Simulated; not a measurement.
Reaction (cleavage of the Si–Si bond): `[SiH3][SiH2][SiH2][SiH3]` + `O=CO` → `O=CO[SiH2][SiH3]` + `[SiH3][SiH3]`

Program: an electronic-structure code. Geometries: PBE0-D4/def2-TZVP. ΔE: electronic, gas phase. CCSD(T)/CBS is the MP2 limit (def2-TZVPP, def2-QZVPP) plus CCSD(T) − MP2 in def2-TZVPP, frozen cores. This one scheme is used for every species. DFT in def2-TZVPP. B3LYP here is the variant with VWN-RPA as its local correlation; programs differ in this. HSE06 is defined as in plane-wave codes. Each species was taken in one conformer, which may not be the lowest.

`[SiH3][SiH2][SiH2][SiH3]`:

Cartesian coordinates in Å:
```
Si 0.189 2.263 -0.674
Si 1.071 0.162 -1.198
Si 0.746 -1.303 0.596
Si -1.530 -1.421 1.119
H 0.427 3.238 -1.772
H -1.277 2.148 -0.448
H 0.819 2.781 0.570
H 0.374 -0.378 -2.400
H 2.521 0.286 -1.518
H 1.498 -0.798 1.779
H 1.261 -2.661 0.263
H -1.781 -2.391 2.218
H -2.015 -0.080 1.544
H -2.303 -1.845 -0.079
```

`O=CO`:

```xyz
5

O     0.852    0.990   -0.279
C     0.047    0.116   -0.398
O    -0.459   -0.605    0.605
H    -0.388   -0.217   -1.351
H    -0.052   -0.284    1.424
```

`O=CO[SiH2][SiH3]`:

Z-matrix (Å, degrees):
```
Si
Si 1 2.341
O 1 1.712 2 111.7
H 1 1.484 2 112.5 3 -121.5
H 1 1.483 2 113.1 3 114.0
H 2 1.482 1 111.1 3 94.2
H 2 1.490 1 108.9 3 -145.7
H 2 1.487 1 109.1 3 -27.6
C 3 1.324 1 117.4 2 -49.7
O 9 1.201 3 124.3 1 0.5
H 9 1.099 3 111.7 1 -179.7
```

`[SiH3][SiH3]`:

Z-matrix (Å, degrees):
```
Si
Si 1 2.338
H 1 1.488 2 110.3
H 1 1.488 2 110.3 3 120.0
H 1 1.488 2 110.3 3 -120.0
H 2 1.488 1 110.3 3 59.9
H 2 1.488 1 110.3 3 179.9
H 2 1.488 1 110.3 3 -60.1
```

```json
{"level": "LDA (SPW92)", "ΔE (kJ/mol)": "-44.3", "difference from CCSD(T)/CBS": "17.2"}
{"level": "PBE-D4", "ΔE (kJ/mol)": "-37.6", "difference from CCSD(T)/CBS": "23.9"}
{"level": "revPBE-D4", "ΔE (kJ/mol)": "-39.4", "difference from CCSD(T)/CBS": "22.1"}
{"level": "BLYP-D4", "ΔE (kJ/mol)": "-58.6", "difference from CCSD(T)/CBS": "2.9"}
{"level": "r2SCAN-D4", "ΔE (kJ/mol)": "-54.6", "difference from CCSD(T)/CBS": "6.9"}
{"level": "B97M-V", "ΔE (kJ/mol)": "-54.9", "difference from CCSD(T)/CBS": "6.6"}
{"level": "B3LYP-D4", "ΔE (kJ/mol)": "-60.9", "difference from CCSD(T)/CBS": "0.6"}
{"level": "r2SCANh-D4", "ΔE (kJ/mol)": "-54.7", "difference from CCSD(T)/CBS": "6.8"}
{"level": "r2SCAN0-D4", "ΔE (kJ/mol)": "-55.1", "difference from CCSD(T)/CBS": "6.4"}
{"level": "HSE06-D4", "ΔE (kJ/mol)": "-41.4", "difference from CCSD(T)/CBS": "20.1"}
{"level": "BHLYP-D4", "ΔE (kJ/mol)": "-67.8", "difference from CCSD(T)/CBS": "-6.3"}
{"level": "CAM-B3LYP-D4", "ΔE (kJ/mol)": "-68.5", "difference from CCSD(T)/CBS": "-7.0"}
{"level": "ωB97X-V", "ΔE (kJ/mol)": "-61.5", "difference from CCSD(T)/CBS": "0.0"}
{"level": "ωB97M-V", "ΔE (kJ/mol)": "-65.0", "difference from CCSD(T)/CBS": "-3.5"}
{"level": "B2PLYP", "ΔE (kJ/mol)": "-66.9", "difference from CCSD(T)/CBS": "-5.4"}
{"level": "PBE-QIDH", "ΔE (kJ/mol)": "-54.9", "difference from CCSD(T)/CBS": "6.6"}
{"level": "revPBE", "ΔE (kJ/mol)": "-37.9", "difference from CCSD(T)/CBS": "23.6"}
{"level": "BLYP", "ΔE (kJ/mol)": "-61.8", "difference from CCSD(T)/CBS": "-0.3"}
{"level": "r2SCAN", "ΔE (kJ/mol)": "-55.6", "difference from CCSD(T)/CBS": "5.9"}
{"level": "PBE0", "ΔE (kJ/mol)": "-44.7", "difference from CCSD(T)/CBS": "16.8"}
{"level": "r2SCANh", "ΔE (kJ/mol)": "-55.9", "difference from CCSD(T)/CBS": "5.6"}
{"level": "r2SCAN0", "ΔE (kJ/mol)": "-56.5", "difference from CCSD(T)/CBS": "5.0"}
{"level": "HSE06", "ΔE (kJ/mol)": "-44.3", "difference from CCSD(T)/CBS": "17.2"}
{"level": "BHLYP", "ΔE (kJ/mol)": "-73.7", "difference from CCSD(T)/CBS": "-12.2"}
{"level": "CAM-B3LYP", "ΔE (kJ/mol)": "-71.9", "difference from CCSD(T)/CBS": "-10.4"}
{"level": "LC-ωPBE", "ΔE (kJ/mol)": "-54.5", "difference from CCSD(T)/CBS": "7.0"}
{"level": "RPA@PBE/def2-TZVPP", "ΔE (kJ/mol)": "-64.6", "difference from CCSD(T)/CBS": "-3.1"}
{"level": "HF/def2-SVP", "ΔE (kJ/mol)": "-72.8", "difference from CCSD(T)/CBS": "-11.3"}
{"level": "MP2/def2-SVP", "ΔE (kJ/mol)": "-56.4", "difference from CCSD(T)/CBS": "5.1"}
{"level": "CCSD/def2-SVP", "ΔE (kJ/mol)": "-55.9", "difference from CCSD(T)/CBS": "5.6"}
{"level": "CCSD(T)/def2-SVP", "ΔE (kJ/mol)": "-54.4", "difference from CCSD(T)/CBS": "7.1"}
{"level": "HF/def2-TZVPP", "ΔE (kJ/mol)": "-84.7", "difference from CCSD(T)/CBS": "-23.2"}
{"level": "MP2/def2-TZVPP", "ΔE (kJ/mol)": "-65.1", "difference from CCSD(T)/CBS": "-3.6"}
{"level": "SCS-MP2/def2-TZVPP", "ΔE (kJ/mol)": "-71.4", "difference from CCSD(T)/CBS": "-9.9"}
{"level": "CCSD/def2-TZVPP", "ΔE (kJ/mol)": "-64.3", "difference from CCSD(T)/CBS": "-2.8"}
{"level": "CCSD(T)/def2-TZVPP", "ΔE (kJ/mol)": "-61.4", "difference from CCSD(T)/CBS": "0.1"}
{"level": "HF/def2-QZVPP", "ΔE (kJ/mol)": "-86.8", "difference from CCSD(T)/CBS": "-25.3"}
{"level": "MP2/def2-QZVPP", "ΔE (kJ/mol)": "-65.9", "difference from CCSD(T)/CBS": "-4.4"}
{"level": "MP2/CBS(def2)", "ΔE (kJ/mol)": "-65.2", "difference from CCSD(T)/CBS": "-3.7"}
{"level": "CCSD/CBS(def2)", "ΔE (kJ/mol)": "-64.5", "difference from CCSD(T)/CBS": "-3.0"}
{"level": "CCSD(T)/CBS", "ΔE (kJ/mol)": "-61.5", "difference from CCSD(T)/CBS": "0"}
```

Largest T1 diagnostic among the species: 0.016.

The D4 term adds +3.9 kJ/mol with B3LYP and +2.7 kJ/mol with PBE0; it sums over pairs of atoms, weighted by their polarisabilities, and B3LYP, whose exchange is more repulsive, gets the larger term. From PBE to PBE0 (25 % exact exchange), in def2-TZVPP and without D4, ΔE moves by −4.6 kJ/mol.

CCSD(T)/CBS has its own doubt, a few kJ/mol and more with outer-core shells, so smaller differences from it don't rank the levels.

Wall times of runs on species here (5 to 14 atoms): HSE06-D4/def2-TZVPP single point, 1.6 s on 2 threads; PBE0-D4/def2-TZVPP single point (4 runs), 1.5 to 4 s each on 2 to 4 threads; CAM-B3LYP-D4/def2-TZVPP single point (4 runs), 1.7 to 4.9 s each on 2 to 4 threads; r2SCANh-D4/def2-TZVPP single point (4 runs), 2.1 to 6.5 s each on 2 to 4 threads; PBE0-D4/def2-TZVP relaxation (4 runs), 6 to 33 s each on 2 to 4 threads; CCSD(T)/def2-QZVPP single point, 8 min on 2 threads. They ran on various AMD EPYC and Arm Neoverse processors (where recorded). Some hosts were shared, and the program was a development build.
